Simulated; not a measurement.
Reactions of C$_{3}$H$_{7}$NSi, SMILES `CC([SiH3])=C=N`.

Isolated molecules relaxed with PBE0-D4/def2-TZVP; ΔE leaves out vibrations. CCSD(T)/CBS adds triple-zeta CCSD(T) − MP2 to the extrapolated MP2 energy (def2 sets, frozen cores). This one scheme is used for every species. Double bonds are as drawn, so ΔE can hold a change between cis and trans. Functionals use def2-TZVPP. B3LYP here is the variant with VWN-RPA as its local correlation; programs differ in this. def2 core potentials past Kr. For Hf, Se, Sn, W outer-core shells are correlated without core-valence functions, which leaves a few kJ/mol of doubt a bond. Scalar relativity is left out up to krypton. One conformer a species, not always the lowest.

| reaction | B3LYP-D4 (eV) | ωB97M-V (eV) | PBE-D4 (eV) | ωB97X-V (eV) | CCSD(T)/CBS(def2) (eV) |
| --- | --- | --- | --- | --- | --- |
| `CC([SiH3])=C=N` + `N[SiH2][SeH]` → `[SiH3]N[SiH2][SeH]` + `CC=C=N` | -0.37 | -0.36 | -0.27 | -0.36 | -0.37 |
| `CC([SiH3])=C=N` + `[SiH3][NH][SnH3]` → `[SiH3][NH][SnH2][SiH3]` + `CC=C=N` | -0.13 | -0.09 | -0.19 | -0.10 | -0.14 |
| `CC([SiH3])=C=N` + `BNC` → `BN(C)[SiH3]` + `CC=C=N` | -0.14 | -0.16 | -0.06 | -0.16 | -0.17 |
| `CC([SiH3])=C=N` + `N=C[O][AlH2]` → `[AlH2][O]/C=N\[SiH3]` + `CC=C=N` | -0.30 | -0.28 | -0.22 | -0.28 | -0.26 |
| `CC([SiH3])=C=N` + `[NH]=[W](=[NH])([OH])[OH]` → `C[O][W](=[NH])(=[NH])[OH]` + `N=C=C[SiH3]` | 0.41 | 0.47 | 0.47 | 0.44 | 0.49 |
| `CC([SiH3])=C=N` + `CS[Si]O` → `CS[Si]O[SiH3]` + `CC=C=N` | -0.80 | -0.74 | -0.62 | -0.75 | -0.76 |
| `CC([SiH3])=C=N` + `[OH][Hf]([Cl])([Cl])[Cl]` → `C[O][Hf]([Cl])([Cl])[Cl]` + `N=C=C[SiH3]` | 0.33 | 0.38 | 0.37 | 0.35 | 0.41 |
| `CC([SiH3])=C=N` + `N=C(O)F` → `O/C(F)=N/[SiH3]` + `CC=C=N` | -0.34 | -0.33 | -0.25 | -0.33 | -0.31 |

Largest T1 diagnostic: 0.020, for `[NH]=[W](=[NH])([OH])[OH]`.

Wall-clock times of runs on species here (6 to 13 atoms): PBE-D4/def2-TZVPP single point (19 runs), 0.9 to 10 s each; B97M-V/def2-TZVPP single point (15 runs), 2.5 to 28 s each; wB97M-V/def2-TZVPP single point (19 runs), 3 to 46 s each; PBE0-D4/def2-TZVP vibrational analysis (14 runs), 28 s to 3.8 min each. They ran on 2 to 4 threads of various AMD EPYC, Arm Neoverse and Intel Xeon processors (where recorded). Some hosts were shared, and the program was a development build.
